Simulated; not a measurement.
Cs3+, configuration [Kr] 4d9.5 5s2 5p4 5d0.5 (fractional occupations, a model configuration). Calculated with a radial shooting solver on a logarithmic mesh with Libxc functionals: Dirac Kohn-Sham, BLYP, spin-unpolarised, spherical densities, finite nucleus; open shells fill j = l - 1/2 first; Fermi nuclear charge, rms radius 4.8041 fm.

Radial electron density D(r) = 4 pi r^2 rho(r):

```
   r/bohr * D(r) (the largest magnitude, 93.3, reaches the edge; | marks zero)
 0.001221 | *
  0.00141 | *
 0.001628 |  *
 0.001896 |   *
 0.002189 |    *
 0.002528 |     *
  0.00292 |       *
 0.003372 |         *
 0.003895 |           *
 0.004498 |             *
 0.005195 |                *
 0.005999 |                    *
 0.006984 |                       *
 0.008066 |                           *
 0.009315 |                               *
  0.01076 |                                   *
  0.01242 |                                      *
  0.01435 |                                        *
  0.01657 |                                          *
  0.01914 |                                          *
   0.0221 |                                         *
  0.02573 |                                       *
  0.02971 |                                      *
  0.03432 |                                     *
  0.03963 |                                     *
  0.04577 |                                       *
  0.05286 |                                            *
  0.06104 |                                                 *
   0.0705 |                                                     *
  0.08142 |                                                      *
  0.09478 |                                                    *
   0.1095 |                                               *
   0.1264 |                                          *
    0.146 |                                       *
   0.1686 |                                        *
   0.1947 |                                           *
   0.2249 |                                              *
   0.2597 |                                            *
   0.2999 |                                    *
   0.3492 |                          *
   0.4033 |                  *
   0.4657 |               *
   0.5379 |                *
   0.6212 |                 *
   0.7174 |                 *
   0.8285 |             *
   0.9568 |         *
    1.105 |      *
    1.286 |    *
    1.486 |   *
    1.716 |  *
    1.982 | *
    2.288 | *
    2.643 |*
    3.052 *
    3.525 *
    4.071 *
    4.739 *
    5.473 *
    6.321 *
      7.3 *
```

D(r) has 4 maxima, at r = 0.0184, 0.0808, 0.230, 0.647 bohr, and minima at 0.0357, 0.152, 0.477 bohr, inside which lie 2.03, 11.23, 28.97 electrons.

Cost: the run behind this took 0.07 s of wall time on one thread (processor not recorded).
